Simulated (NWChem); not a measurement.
System: BH5S; SMILES of its parts B.S

Input file for NWChem:

```
start job
memory heap 200 mb stack 900 mb global 1100 mb
geometry units angstroms noautosym nocenter noautoz
  B     -0.000234    -1.459283     0.007726
  H      1.014283    -1.673492     0.620853
  H     -1.018787    -1.673096     0.614280
  H      0.003499    -1.737669    -1.160703
  S     -0.000018     0.612592     0.059784
  H      0.983973     0.957951    -0.799299
  H     -0.978295     0.958292    -0.805659
end
basis spherical
  * library cc-pvtz
end
dft
  xc xcamb88 1.00 lyp 0.81 vwn_5 0.19 hfexch 1.00
  cam 0.33 cam_alpha 0.19 cam_beta 0.46
  iterations 150
end
property
  efieldgrad
end
task dft property
```

Output (shortened):

```
             Northwest Computational Chemistry Package (NWChem) 7.3.0
             --------------------------------------------------------

                             Geometry "geometry" -> ""
                             -------------------------

 Output coordinates in angstroms (scale by  1.889725989 to convert to a.u.)

  No.       Tag          Charge          X              Y              Z
 ---- ---------------- ---------- -------------- -------------- --------------
    1 B                    5.0000    -0.00023400    -1.45928300     0.00772600
    2 H                    1.0000     1.01428300    -1.67349200     0.62085300
    3 H                    1.0000    -1.01878700    -1.67309600     0.61428000
    4 H                    1.0000     0.00349900    -1.73766900    -1.16070300
    5 S                   16.0000    -0.00001800     0.61259200     0.05978400
    6 H                    1.0000     0.98397300     0.95795100    -0.79929900
    7 H                    1.0000    -0.97829500     0.95829200    -0.80565900

 Effective nuclear repulsion energy (a.u.)      53.3566454614

                              NWChem Property Module
                              ----------------------

  itol2e modified to match energy
  convergence criterion.

                                 NWChem DFT Module
                                 -----------------

 Summary of "ao basis" -> "ao basis" (spherical)
 ------------------------------------------------------------------------------
       Tag                 Description            Shells   Functions and Types
 ---------------- ------------------------------  ------  ---------------------
 B                          cc-pvtz                 10       30   4s3p2d1f
 H                          cc-pvtz                  6       14   3s2p1d
 S                          cc-pvtz                 12       34   5s4p2d1f

  itol2e modified to match energy
  convergence criterion.

            General Information
            -------------------
          SCF calculation type: DFT
          Wavefunction type:  closed shell.
          No. of atoms     :     7
          No. of electrons :    26
           Alpha electrons :    13
            Beta electrons :    13
          Charge           :     0
          Spin multiplicity:     1
          Use of symmetry is: off; symmetry adaption is: off
          Maximum number of iterations: 150
          AO basis - number of functions:   134
                     number of shells:    52
          Convergence on energy requested:  1.00D-07
          Convergence on density requested:  1.00D-05
          Convergence on gradient requested:  5.00D-04

              XC Information
              --------------
                     Hartree-Fock (Exact) Exchange  1.000
                   CAM-Becke88 Exchange Functional  1.000
                      VWN V Correlation Functional  0.190 local
              Lee-Yang-Parr Correlation Functional  0.810

           Range-Separation Parameters
           ---------------------------
           Alpha           :  0.19
           Beta            :  0.46
           Gamma           :  0.33
           Short-Range HF  :     F

             Grid Information
             ----------------
          Grid used for XC integration:  fine
          Radial quadrature: Mura-Knowles
          Angular quadrature: Lebedev.
          Tag              B.-S. Rad. Rad. Pts. Rad. Cut. Ang. Pts.
          ---              ---------- --------- --------- ---------
          B                   0.85       70          10.0       590
          H                   0.35       60          11.0       590
          S                   1.00      123          10.0       770
          Grid pruning is: on
          Number of quadrature shells:   493
          Spatial weights used:  Erf1

      Superposition of Atomic Density Guess
      -------------------------------------

 Sum of atomic energies:        -424.52042922

      Non-variational initial energy
      ------------------------------

 Total energy =    -425.267059
 1-e energy   =    -689.840581
 2-e energy   =     211.216877
 HOMO         =      -0.353510
 LUMO         =       0.062463

   convergence    iter        energy       DeltaE   RMS-Dens  Diis-err
 ---------------- ----- ----------------- --------- --------- ---------
 d= 0,ls=0.0,diis     1   -425.9864261159 -4.79D+02  3.28D-03  4.14D-01
 d= 0,ls=0.0,diis     2   -426.0252964865 -3.89D-02  1.01D-03  3.99D-02
 d= 0,ls=0.0,diis     3   -426.0308527634 -5.56D-03  2.96D-04  8.33D-03
 d= 0,ls=0.0,diis     4   -426.0319658628 -1.11D-03  6.09D-05  1.09D-04
 d= 0,ls=0.0,diis     5   -426.0319845808 -1.87D-05  1.89D-05  1.34D-05
  Resetting Diis
 d= 0,ls=0.0,diis     6   -426.0319869916 -2.41D-06  5.14D-06  2.45D-07
 d= 0,ls=0.0,diis     7   -426.0319870617 -7.01D-08  9.00D-07  7.27D-09

         Total DFT energy =     -426.031987061681
      One electron energy =     -691.160116685345
           Coulomb energy =      243.305719089426
    Exchange-Corr. energy =      -31.534234927194
 Nuclear repulsion energy =       53.356645461432

 Numeric. integr. density =       26.000000556648

                       DFT Final Molecular Orbital Analysis
                       ------------------------------------

 Vector   11  Occ=2.000000D+00  E=-3.891325D-01
              MO Center= -5.4D-04, -4.1D-01,  1.7D-01, r^2= 2.8D+00
   Bfn.  Coefficient  Atom+Function         Bfn.  Coefficient  Atom+Function
  ----- ------------  ---------------      ----- ------------  ---------------
    82      0.396642  5 S  py                88      0.252131  5 S  py
    85      0.179629  5 S  py                 9     -0.124918  1 B  py
    10      0.120110  1 B  pz                83      0.116374  5 S  pz
     6     -0.115787  1 B  py                32      0.112673  2 H  s
    46      0.112662  3 H  s                  2      0.105885  1 B  s

 Vector   12  Occ=2.000000D+00  E=-3.730838D-01
              MO Center= -1.3D-03, -1.5D+00,  3.4D-01, r^2= 1.9D+00
   Bfn.  Coefficient  Atom+Function         Bfn.  Coefficient  Atom+Function
  ----- ------------  ---------------      ----- ------------  ---------------
     8      0.275130  1 B  px                 5      0.232293  1 B  px
    32      0.183288  2 H  s                 46     -0.183302  3 H  s
    31      0.145814  2 H  s                 45     -0.145823  3 H  s
    33      0.143121  2 H  s                 47     -0.143133  3 H  s
    11      0.115890  1 B  px               108     -0.049741  6 H  s

 Vector   13  Occ=2.000000D+00  E=-3.630372D-01
              MO Center=  1.0D-03, -1.1D+00, -3.5D-01, r^2= 2.7D+00
   Bfn.  Coefficient  Atom+Function         Bfn.  Coefficient  Atom+Function
  ----- ------------  ---------------      ----- ------------  ---------------
    10      0.245561  1 B  pz                60     -0.207207  4 H  s
     7      0.204956  1 B  pz                83     -0.184005  5 S  pz
    82     -0.174011  5 S  py                61     -0.172517  4 H  s
    59     -0.166639  4 H  s                 88     -0.141043  5 S  py
    89     -0.126426  5 S  pz                13      0.096278  1 B  pz

 Vector   14  Occ=0.000000D+00  E= 2.775253D-02
              MO Center=  2.5D-03,  7.8D-01, -6.8D-01, r^2= 4.7D+00
   Bfn.  Coefficient  Atom+Function         Bfn.  Coefficient  Atom+Function
  ----- ------------  ---------------      ----- ------------  ---------------
    77      1.540372  5 S  s                109     -1.132686  6 H  s
   123     -1.132520  7 H  s                 89     -0.822657  5 S  pz
     4      0.666037  1 B  s                 83     -0.294392  5 S  pz
    33     -0.284285  2 H  s                 47     -0.284298  3 H  s
    61     -0.281619  4 H  s                 88      0.264029  5 S  py

 Vector   15  Occ=0.000000D+00  E= 3.061326D-02
              MO Center=  1.2D-03,  7.1D-01, -3.4D-01, r^2= 3.4D+00
   Bfn.  Coefficient  Atom+Function         Bfn.  Coefficient  Atom+Function
  ----- ------------  ---------------      ----- ------------  ---------------
    87      1.080868  5 S  px               109     -1.036252  6 H  s
   123      1.036445  7 H  s                 81      0.342347  5 S  px
    11     -0.240293  1 B  px               108     -0.238056  6 H  s
   122      0.238090  7 H  s                 84      0.171207  5 S  px
   107     -0.096748  6 H  s                121      0.096756  7 H  s

[...]

          -----------------------
          Electric field gradient
          -----------------------

 1 a.u. = 0.324123 10**(16) esu/cm**3  ( or statvolts/cm**2 ) = 0.97174 10**(22) v/m**2

 ------------------------------------------------------------
   Atom      X         Y         Z
 ------------------------------------------------------------
    1 B   -0.00044  -2.75765   0.01460
 ------------------------------------------------------------

 Electric field gradient in molecular frame (a.u.)
         XX             YY             ZZ             XY             XZ             YZ
 ------------------------------------------------------------------------------------------
        0.192367      -0.402393       0.210026      -0.000172      -0.000051       0.017296

 Principal components (a.u.) and orientation
 of principal axis w.r.t. absolute frame                      Asymmetry parameter eta
 --------------------------------------------------------------------------------------
       -0.402881       0.210514       0.192367                       0.045043

        0.000287      -0.003085       0.999995
        0.999602       0.028208      -0.000200
       -0.028208       0.999597       0.003092

 ------------------------------------------------------------
   Atom      X         Y         Z
 ------------------------------------------------------------
    2 H    1.91672  -3.16244   1.17324
 ------------------------------------------------------------

 Electric field gradient in molecular frame (a.u.)
         XX             YY             ZZ             XY             XZ             YZ
 ------------------------------------------------------------------------------------------
       -0.105931       0.078022       0.027909       0.041379      -0.127127       0.024904

 Principal components (a.u.) and orientation
 of principal axis w.r.t. absolute frame                      Asymmetry parameter eta
 --------------------------------------------------------------------------------------
       -0.191335       0.104654       0.086681                       0.093934

        0.842681      -0.517313       0.149255
       -0.176485      -0.003498       0.984297
        0.508667       0.855789       0.094246

 ------------------------------------------------------------
   Atom      X         Y         Z
 ------------------------------------------------------------
    3 H   -1.92523  -3.16169   1.16082
 ------------------------------------------------------------

 Electric field gradient in molecular frame (a.u.)
         XX             YY             ZZ             XY             XZ             YZ
 ------------------------------------------------------------------------------------------
       -0.107599       0.078051       0.029548      -0.041466       0.126255       0.024586

 Principal components (a.u.) and orientation
 of principal axis w.r.t. absolute frame                      Asymmetry parameter eta
 --------------------------------------------------------------------------------------
       -0.191327       0.104650       0.086677                       0.093937

        0.846023       0.511762      -0.149478
        0.176156      -0.003698       0.984355
       -0.503203       0.859119       0.093278

 ------------------------------------------------------------
   Atom      X         Y         Z
 ------------------------------------------------------------
    4 H    0.00661  -3.28372  -2.19341
 ------------------------------------------------------------

 Electric field gradient in molecular frame (a.u.)
         XX             YY             ZZ             XY             XZ             YZ
 ------------------------------------------------------------------------------------------
        0.105303       0.074272      -0.179575       0.000197       0.000911      -0.062557

 Principal components (a.u.) and orientation
 of principal axis w.r.t. absolute frame                      Asymmetry parameter eta
 --------------------------------------------------------------------------------------
       -0.194157       0.105306       0.088851                       0.084749

       -0.003112       0.999995       0.000924
        0.226969      -0.000194       0.973902
        0.973897       0.003240      -0.226967

 ------------------------------------------------------------
   Atom      X         Y         Z
 ------------------------------------------------------------
    5 S   -0.00003   1.15763   0.11298
 ------------------------------------------------------------

 Electric field gradient in molecular frame (a.u.)
         XX             YY             ZZ             XY             XZ             YZ
 ------------------------------------------------------------------------------------------
       -1.705937       1.243104       0.462833      -0.003318      -0.006815       1.181240

 Principal components (a.u.) and orientation
 of principal axis w.r.t. absolute frame                      Asymmetry parameter eta
 --------------------------------------------------------------------------------------
        2.096980      -1.705959      -0.391021                       0.627063

       -0.001757       0.999995      -0.002722
        0.810433      -0.000171      -0.585831
        0.585828       0.003235       0.810429

 ------------------------------------------------------------
   Atom      X         Y         Z
 ------------------------------------------------------------
    6 H    1.85944   1.81026  -1.51046
 ------------------------------------------------------------

 Electric field gradient in molecular frame (a.u.)
         XX             YY             ZZ             XY             XZ             YZ
 ------------------------------------------------------------------------------------------
       -0.071433       0.091054      -0.019621      -0.055592       0.141970       0.058707

 Principal components (a.u.) and orientation
 of principal axis w.r.t. absolute frame                      Asymmetry parameter eta
 --------------------------------------------------------------------------------------
       -0.211193       0.116998       0.094195                       0.107971

        0.737109       0.114397       0.666020
        0.256975       0.864078      -0.432819
       -0.625007       0.490186       0.607523

 ------------------------------------------------------------
   Atom      X         Y         Z
 ------------------------------------------------------------
    7 H   -1.84871   1.81091  -1.52247
 ------------------------------------------------------------

 Electric field gradient in molecular frame (a.u.)
         XX             YY             ZZ             XY             XZ             YZ
 ------------------------------------------------------------------------------------------
       -0.069552       0.091016      -0.021464       0.055267      -0.142276       0.059117

 Principal components (a.u.) and orientation
 of principal axis w.r.t. absolute frame                      Asymmetry parameter eta
 --------------------------------------------------------------------------------------
       -0.211196       0.117000       0.094197                       0.107971

        0.732951      -0.117271      -0.670097
       -0.257232       0.864119      -0.432585
        0.629773       0.489434       0.603191
```

Level: CAM-B3LYP/cc-pVTZ. Geometry: optimised at B3LYP/6-31G* (spherical d). NWChem prints the field gradient with the sign opposite to the second derivative of the potential.
